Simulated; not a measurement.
A set of 12 reactions (ligand exchange), with CCSD(T)/CBS values in kJ/mol:

| reaction | ΔE |
| --- | --- |
| `NCSP` + `CCN[SiH3]` → `CCN([SiH3])P` + `NCS` | 36.9 |
| `N[Si@H](Cl)O[Si@@H](N)O` + `N[SiH2]N` → `N[SiH2]N[SiH](N)O` + `N[SiH](O)Cl` | 45.1 |
| `C[SiH2][NH][AlH2]` + `OB(O)[TeH]` → `C[SiH2][Te]B(O)O` + `[NH2][AlH2]` | -16.3 |
| `O[SiH](Cl)CF` + H₂S → `FC[SiH](S)Cl` + H₂O | 42.8 |
| `[CH3][Sn]([F])([F])[F]` + CH₃OH → `C[O][Sn]([F])([F])[F]` + CH₄ | -4.4 |
| `BCC(C)C` + `OCO[SiH3]` → `BOCO[SiH3]` + `CC(C)C` | -148.8 |
| `[NH2][Al]([NH2])[O][SiH3]` + H–F → `[NH2][Al]([F])[O][SiH3]` + NH₃ | -98.5 |
| `F[SiH](F)S` + `C=C[SiH2]S` → `C=C[SiH2]S[SiH](F)F` + H₂S | -11.0 |
| `O[SiH2]O[SiH2]Cl` + HBr → `Cl[SiH2]Br` + `O[SiH2]O` | 27.3 |
| `CC[S][SnH3]` + `NCF` → `FC[NH][SnH3]` + `CCS` | 64.8 |
| `C[SiH2][NH][GeH3]` + NH₃ → `[NH2][GeH3]` + `C[SiH2]N` | 16.4 |
| `[F][AlH][PH2]` + `[PH2][GaH2]` → `P[PH][GaH2]` + `[F][AlH2]` | 45.1 |

Isolated molecules relaxed with PBE0-D4/def2-TZVP; ΔE leaves out vibrations. CCSD(T)/CBS adds triple-zeta CCSD(T) − MP2 to the extrapolated MP2 energy (def2 sets, frozen cores). This one scheme is used for every species. Functionals use def2-TZVPP. B3LYP here is the variant with VWN-RPA as its local correlation; programs differ in this. def2 core potentials past Kr. For Br, Ga, Ge, Sn, Te outer-core shells are correlated without core-valence functions, which leaves a few kJ/mol of doubt a bond. Scalar relativity is left out up to krypton. One conformer a species, not always the lowest.

(1) Give the mean, mean absolute and largest difference (level minus CCSD(T)/CBS, kJ/mol) for: PBE-D4, B2PLYP, PBE, r2SCAN, PBE0, B3LYP, MP2/def2-TZVPP, SCS-MP2/def2-TZVPP, CCSD/def2-TZVPP, HF/def2-QZVPP, MP2/def2-QZVPP, SCS-MP2/def2-QZVPP, HF/CBS(def2), MP2/CBS(def2). (Best estimate.)

The largest T1 diagnostic in the set is 0.015, for `C[O][Sn]([F])([F])[F]` (customary mark 0.02).

CCSD(T)/CBS is a level of theory with its own doubt, and the functionals carry their triple-zeta basis error, so these figures describe this set and don't rank the functionals.

Results:

(1) The program gave:
```json
{"level": "PBE-D4", "mean": "-1.3", "mean absolute": "5.4", "largest": "13.9"}
{"level": "B2PLYP", "mean": "1.1", "mean absolute": "4.7", "largest": "8.4"}
{"level": "PBE", "mean": "-0.4", "mean absolute": "6.9", "largest": "18.3"}
{"level": "r2SCAN", "mean": "0.7", "mean absolute": "3.7", "largest": "14.0"}
{"level": "PBE0", "mean": "1.1", "mean absolute": "5.9", "largest": "13.2"}
{"level": "B3LYP", "mean": "2.6", "mean absolute": "6.8", "largest": "14.0"}
{"level": "MP2/def2-TZVPP", "mean": "-1.0", "mean absolute": "1.6", "largest": "-3.6"}
{"level": "SCS-MP2/def2-TZVPP", "mean": "0.0", "mean absolute": "3.4", "largest": "7.1"}
{"level": "CCSD/def2-TZVPP", "mean": "1.9", "mean absolute": "4.5", "largest": "9.9"}
{"level": "HF/def2-QZVPP", "mean": "6.0", "mean absolute": "11.6", "largest": "23.3"}
{"level": "MP2/def2-QZVPP", "mean": "-1.3", "mean absolute": "1.7", "largest": "-5.2"}
{"level": "SCS-MP2/def2-QZVPP", "mean": "-0.3", "mean absolute": "2.4", "largest": "4.3"}
{"level": "HF/CBS(def2)", "mean": "6.0", "mean absolute": "11.7", "largest": "23.5"}
{"level": "MP2/CBS(def2)", "mean": "-1.6", "mean absolute": "2.8", "largest": "-7.7"}
```

Wall-clock times of runs on species here (2 to 16 atoms): PBE-D4/def2-TZVPP single point (46 runs), 0.2 to 12 s each on 2 to 4 threads, plus one NVIDIA H100 GPU for 5 of the runs; PBE0-D4/def2-TZVPP single point (46 runs), 0.15 to 14 s each on 2 to 4 threads, plus one NVIDIA H100 GPU for 5 of the runs; CCSD(T)/def2-QZVPP single point (10 runs), 0.75 to 87 s each on 2 to 4 threads, plus one NVIDIA H100 GPU for one of the runs; PBE0-D4/def2-TZVP relaxation (46 runs), 0.6 s to 1.7 min each on 2 to 4 threads, plus one NVIDIA H100 GPU for 5 of the runs; CCSD(T)/def2-TZVPP single point (46 runs), 0.25 s to 16 min each on 2 to 4 threads, plus one NVIDIA H100 GPU for 6 of the runs; PBE0-D4/def2-TZVP vibrational analysis (36 runs), 0.8 s to 5 min each on 2 to 4 threads. They ran on various AMD EPYC, Arm Neoverse and Intel Xeon processors (where recorded). Some hosts and some GPUs were shared with other jobs. The program was a development build.
